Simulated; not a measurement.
Results of a calculation; reference values are marked as such.
Ionisation of neutral radium, [Rn] 7s2, to Ra+, [Rn] 7s1, under several functionals. Scalar-relativistic Kohn-Sham, spin-polarised, spherical densities, point nucleus; open shells are filled with parallel spins first (spin-orbit coupling, left out, can overturn this in heavy ions); a radial shooting solver on a logarithmic mesh with Libxc functionals.

functional                          E(Ra) (hartree)  Exc (hartree)  IE (eV)  -e(HOMO) (eV)  <r> HOMO (bohr)  IE error (eV)
BLYP                                    -24975.4984      -437.4195    5.267          3.136            4.732         -0.011
exchange-only B88                       -24970.7244      -432.6077    4.594          2.703            4.863         -0.685
exchange-only PBE                       -24968.9143      -430.8031    4.701          2.709            4.894         -0.577
PBEsol                                  -24968.0057      -429.9921    5.281          3.307            4.710         +0.002
B86b exchange with PBE correlation      -24975.9273      -437.8706    5.300          3.300            4.728         +0.021
BP86                                    -24976.9145      -438.8495    5.436          3.418            4.702         +0.158
Wu-Cohen GGA                            -24972.7941      -434.7460    5.217          3.306            4.695         -0.062

NIST Atomic Spectra Database: 5.278 eV (measured). Closest: PBEsol. The Delta-SCF values span 0.84 eV, the total energies 8.91 hartree. The highest occupied level is 7s.

Run times: 14 timed runs behind this needed 0.42 to 0.47 s of wall time each (median 0.45 s), on one thread of Arm Neoverse N1. The hosts were shared, so the times are rough.
